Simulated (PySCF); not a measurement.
GeH₃Br, SMILES [GeH3][Br]. Heavy atoms are numbered as in [GeH3:1][Br:2]. Hydrogens are named by the atom that carries them.

Geometry optimised at B3LYP-D3(BJ)/def2-TZVP.

All values below come from M06-2X/def2-TZVPD run with PySCF.

Mulliken values depend strongly on the basis, most of all with diffuse functions as here. ESP charges are fitted to the potential on shells at 1.4 to 2.0 van der Waals radii. Atomic charges (e), one atom of each kind:

```tsv
atom	ESP fit	Mulliken	meta-Löwdin	IAO
Ge1 (GeH3)	[?]	0.00	0.53	0.60
Br2	[?]	-0.33	-0.31	-0.30
H on Ge1	[?]	0.11	-0.07	-0.10
```

Fill in the missing entries. (An estimate is asked for; the answer gives what the named calculation found.)


- Ge1 (GeH3), ESP fit: 0.10
- Br2, ESP fit: -0.17
- H on Ge1, ESP fit: 0.02
